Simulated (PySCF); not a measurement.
Compound: Zr(C5H4Me)Cl3, C6H7Cl3Zr (singlet state).
Z-matrix (Å and degrees, PBE0-D3(BJ)/def2-SVP geometry), rows numbered from 1:
```
Zr
C   1  2.4977
C   2  1.4942  1  119.64
C   2  1.4212  1   72.95  3   122.81
C   4  1.4162  1   73.10  2  -115.79
C   5  1.4165  1   73.63  4  -114.78
C   6  1.4153  1   73.69  5  -114.96
H   3  1.0989  2  111.29  1   -59.45
H   3  1.1020  2  110.27  1  -179.14
H   3  1.0991  2  111.33  1    61.40
H   4  1.0892  1  117.93  2   121.94
H   5  1.0898  1  117.43  4   122.77
H   6  1.0894  1  117.72  5   122.26
H   7  1.0894  1  118.15  2  -121.75
Cl  1  2.3604  2   93.30  4   171.19
Cl  1  2.3587  2   98.70  4    65.01
Cl  1  2.3545  2  142.93  4   -65.84
```

The closed-shell ground state was solved at several levels (PySCF, density fitting, gas phase). Atoms past krypton carry effective core potentials; spin–orbit coupling is left out.

| level | basis functions | HOMO (eV) | LUMO (eV) | gap (eV) | dipole (D) |
| --- | --- | --- | --- | --- | --- |
| PBE0/pcSseg-1 (def2-TZVP on Zr) | 249 | -7.83 | -2.09 | 5.74 | 4.72 |
| wB97X-D/def2-SVPD | 291 | -9.54 | -0.38 | 9.16 | 4.77 |

Estimate the row for wB97X-D/pcSseg-1 (def2-TZVP on Zr), a basis of 249 functions; the other rows only guide the guess.

HOMO -9.60 eV, LUMO -0.42 eV, gap 9.18 eV, dipole 4.86 D.

Over all these levels, which gives the widest orbital gap and which the narrowest?

wB97X-D/pcSseg-1 (def2-TZVP on Zr) (range-separated hybrid) has the widest, 9.18 eV, and PBE0/pcSseg-1 (def2-TZVP on Zr) (global hybrid, 25 % exact exchange) the narrowest, 5.74 eV. The two share the basis. From the narrowest to the widest the HOMO moves by -1.77 eV and the LUMO by +1.67 eV.

How far do the dipole and the HOMO energy spread over the levels?

The dipole runs from 4.72 to 4.86 D (mean 4.78 D) and the HOMO from -9.60 to -7.83 eV.

Wall-clock times with 17 atoms in the input: PBE0/pcSseg-1 Zr:def2-TZVP NMR shielding, 67 s; wB97X-D/pcSseg-1 Zr:def2-TZVP NMR shielding, 79 s; TDDFT wB97X-D/def2-SVPD, 2 min. They ran on one thread of Arm Neoverse V2. The times give a sense of scale, and aren't a controlled comparison. The hosts were shared with other jobs, which can slow a run.
